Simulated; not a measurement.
The protactinium ion Pa+, 90 electrons, occupied as [Rn] 5f2 7s2 (the NIST ground configuration). Method: scalar-relativistic Kohn-Sham, PBE, spin-unpolarised, spherical densities, finite nucleus; Fermi nuclear charge, rms radius 5.6995 fm; computed with a radial shooting solver on a logarithmic mesh with Libxc functionals.

Radial electron density D(r) = 4 pi r^2 rho(r):

| r (bohr) | D(r) (e/bohr) |
|---|---|
| 0.001427 | 32.80 |
| 0.001674 | 39.82 |
| 0.001949 | 47.51 |
| 0.002288 | 56.70 |
| 0.002684 | 66.92 |
| 0.00315 | 77.98 |
| 0.003697 | 89.53 |
| 0.004304 | 100.5 |
| 0.00505 | 111.3 |
| 0.005927 | 120.5 |
| 0.006955 | 127.2 |
| 0.008097 | 130.5 |
| 0.009502 | 130.6 |
| 0.01115 | 127.3 |
| 0.01309 | 122.0 |
| 0.01536 | 117.0 |
| 0.01788 | 115.2 |
| 0.02098 | 119.2 |
| 0.02462 | 130.4 |
| 0.02889 | 147.4 |
| 0.0339 | 165.2 |
| 0.03947 | 176.4 |
| 0.04632 | 176.8 |
| 0.05435 | 165.4 |
| 0.06378 | 149.4 |
| 0.07485 | 140.8 |
| 0.08714 | 146.4 |
| 0.1023 | 162.0 |
| 0.12 | 171.1 |
| 0.1408 | 159.5 |
| 0.1653 | 131.1 |
| 0.1924 | 108.1 |
| 0.2258 | 105.0 |
| 0.2649 | 117.3 |
| 0.3109 | 121.5 |
| 0.3648 | 103.5 |
| 0.4247 | 74.78 |
| 0.4984 | 50.77 |
| 0.5849 | 40.62 |
| 0.6864 | 37.23 |
| 0.8055 | 31.95 |
| 0.9377 | 24.27 |
| 1.1 | 16.97 |
| 1.291 | 12.43 |
| 1.515 | 9.673 |
| 1.764 | 7.334 |
| 2.07 | 4.892 |
| 2.43 | 2.946 |
| 2.851 | 1.767 |
| 3.346 | 1.154 |
| 3.895 | 0.7912 |
| 4.571 | 0.4751 |
| 5.364 | 0.2299 |
| 6.295 | 0.08542 |
| 7.387 | 0.02316 |
| 8.6 | 0.004748 |
| 10.09 | 0.0005935 |

D(r) has 4 maxima, at r = 0.00877, 0.0431, 0.120, 0.296 bohr, and minima at 0.0176, 0.0761, 0.212 bohr, inside which lie 1.84, 10.87, 30.03 electrons.

The run behind this took 0.3 s (wall time) on one thread (processor not recorded).
